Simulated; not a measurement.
Reactions of AlCl2HS (`[SH][Al]([Cl])[Cl]`).

Isolated molecules relaxed with PBE0-D4/def2-TZVP; ΔE leaves out vibrations. CCSD(T)/CBS adds triple-zeta CCSD(T) − MP2 to the extrapolated MP2 energy (def2 sets, frozen cores). This one scheme is used for every species, atoms too. DFT in def2-TZVPP. Open shells (•) are unrestricted, without spin–orbit coupling. Spin–orbit coupling would lower the free atoms: a little for Al, Cl, S. For Br, Ga, Ge, Mg outer-core shells are correlated without core-valence functions, so the limit isn't a true one: a few kJ/mol of doubt a bond, and 10 to 20 or more in all where bonds break to atoms. Scalar relativity is left out up to krypton. One conformer a species, not always the lowest.

| reaction | ωB97M-V (kcal/mol) | B2PLYP (kcal/mol) |
| --- | --- | --- |
| `[SH][Al]([Cl])[Cl]` + `BO` → `B[O][Al]([Cl])[Cl]` + H₂S | -3.4 | -4.7 |
| `[SH][Al]([Cl])[Cl]` + HCl → `[Cl][Al]([Cl])[Cl]` + H₂S | -10.3 | -10.5 |
| `[SH][Al]([Cl])[Cl]` + `N#C[SiH2][GaH2]` → `N#[C][Al]([Cl])[Cl]` + `S[SiH2][GaH2]` | 9.8 | 9.9 |
| `[SH][Al]([Cl])[Cl]` → Al• + 2 Cl• + H• + S• | 379.5 | 366.6 |
| `[SH][Al]([Cl])[Cl]` + `C[SiH](C)[GeH3]` → `[CH3][Al]([SH])[Cl]` + `C[SiH](Cl)[GeH3]` | 11.1 | 11.5 |
| `[SH][Al]([Cl])[Cl]` + `[F][Mg][Br]` → `[F][Al]([SH])[Cl]` + `[Cl][Mg][Br]` | -10.0 | -10.3 |
| `[SH][Al]([Cl])[Cl]` + H₂O → `[OH][Al]([SH])[Cl]` + HCl | 5.4 | 4.5 |
| `[SH][Al]([Cl])[Cl]` + `[NH2][Ga]([F])[SH]` → `[NH2][Al]([SH])[Cl]` + `[F][Ga]([SH])[Cl]` | -1.6 | -1.6 |
| `[SH][Al]([Cl])[Cl]` + `C[SiH2]C=O` → `[Cl][AlH][Cl]` + `C[SiH](S)C=O` | 10.6 | 11.4 |
| `[SH][Al]([Cl])[Cl]` + H₂S → `[SH][Al]([SH])[Cl]` + HCl | 11.4 | 11.6 |

Problem. Give the CCSD(T)/CBS values in the same order. (Best estimate.)

Solution. The program gave: -3.6, -10.0, 9.5, 377.9, 12.0, -10.0, 6.1, -0.2, 11.2, 11.0 kcal/mol.

Largest T1 diagnostic: 0.018, for Al•.

Wall times of runs on species here (2 to 14 atoms): PBE0-D4/def2-TZVPP single point (24 runs), 0.2 to 4.6 s each on 2 to 4 threads, plus one NVIDIA H100 GPU for one of the runs; PBE0-D4/def2-TZVP vibrational analysis (21 runs), 0.8 s to 2.8 min each on 2 to 4 threads. They ran on various AMD EPYC and Arm Neoverse processors (where recorded). Some hosts and some GPUs were shared, so the times are rough. The program was a development build.
